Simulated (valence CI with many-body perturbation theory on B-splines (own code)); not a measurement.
## Fm LIX: key properties

Method: relativistic CI+MBPT: six valence electrons over a frozen Dirac-Fock core [Kr], radial functions for each j: 7 s, 7 p, 8 d, 6 f, 4 g, 1 h, with the one-electron correlation potential Σ1, the two-electron term Σ2, the three-electron term Σ3, Breit, model QED; selected CI, second order for the rest, scaled by the run's own slope (own B-spline code, finite nucleus).

No measured spectrum was set against this ion. As an estimate, large intervals hold to a few tenths of a per cent, small ones and those within an open d or f shell to about a per cent. Among the levels kept, up to 690 cm⁻¹ of a level comes from second order outside the variational space, and about a tenth of that is noise between levels of different J, which matters for small intervals. The list stops below the first excitations out of the core. Only levels of the ground parity were solved; by the run's estimate the other parity begins above the list, which can be wrong where configurations are misplaced.

Levels are named by their leading jj configuration (3d3/2^4 stands for four electrons in 3d with j = 3/2), which in mixed levels can hold well under half, so a name can repeat and another be missing.

Rates and lifetimes use the calculated energies. Strong lines usually hold to 10 to 20 %, long lifetimes can be off by a factor of two.

Q: What is the ground level?

A: (4d3/2^4 4d5/2^2) J=4, composition 42 % 4d6 3F + 24 % 4d6 5D + 16 % 4d6 1G, g = 1.213.

Q: Name the longest-lived excited levels whose lifetime is computed, and their main decay.

A: (4d3/2^4 4d5/2^2) J=2 at 37086 cm⁻¹ lives 88.4 s, mostly by E2 to (4d3/2^4 4d5/2^2) J=4; (4d3/2^4 4d5/2^2) J=0 at 132430 cm⁻¹ lives 203 ms, mostly by E2 to (4d3/2^4 4d5/2^2) J=2; (4d3/2^3 4d5/2^3) J=6 at 713620 cm⁻¹ lives 1.03 ms, mostly by E2 to (4d3/2^4 4d5/2^2) J=4.

Q: How well does LS coupling describe the low levels?

A: Among the lowest 20 levels the leading LS term, summed over configurations, holds 51 % on average. For single configurations the figures are 51 % in LS and 99 % in jj coupling. Terms mix most in the J = 2 level at 824800 cm⁻¹, where the leading one holds 30 %.

Q: What is the ionisation energy?

A: 3731.3 eV; NIST lists 3730 ± 6 eV (theoretical).

Cost: the calculation behind this took 18 min of wall time on one thread of Intel Xeon at 2.3 GHz. The host was shared with other jobs.
